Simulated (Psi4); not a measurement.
Cl$_{6}$In$_{2}$, singlet, geometry from GFN2-xTB (such geometries of metal compounds can be far from the true shape) (core potentials on In). Base run: Psi4 1.11 with PBE0/def2-SV(P).

Input for Psi4:
```
memory 2 GB

molecule {
0 1
In    1.79213589   -0.01152494   -0.00829581
In   -1.79213589    0.01152494    0.00829581
Cl    0.01119462    1.74632090   -0.00771055
Cl    2.77807937   -0.00877940    2.04497948
Cl    2.75891222   -0.02682813   -2.07061025
Cl   -0.01119462   -1.74632090    0.00771055
Cl   -2.75891222    0.02682813    2.07061025
Cl   -2.77807937    0.00877940   -2.04497948
}

set {
  basis def2-sv(p)
}

energy('pbe0')
print_variables()
```

Variants of this job, named by their change:

```
change                                     E (Eh)  core-seconds (rough)
------------------------------------  -----------  --------------------
base                                  -3140.03658                    20
functional = hse06                    -3140.14451                    40
functional = mn15                             [?]                    30
functional = hf (with energy('scf'))          [?]                    10
functional = tpssh                    -3140.89405                    40
functional = m11                      -3140.51889                    60
functional = m06-l                    -3141.27185                    30
functional = bhhlyp                           [?]                    20
functional = pbe                      -3139.79963                    20
functional = m06                      -3140.99174                    40
functional = wb97x-v                  -3140.49818                   200
functional = b3lyp5                   -3140.58575                    20
functional = revpbe                           [?]                    20
```

Question: What belongs in the gaps?

Answer: 
- functional = mn15, E (Eh): -3139.35023
- functional = hf (with energy('scf')), E (Eh): -3134.91443
- functional = bhhlyp, E (Eh): -3140.78709
- functional = revpbe, E (Eh): -3140.50392

Absolute energies of different levels of theory aren't comparable as measures of quality.
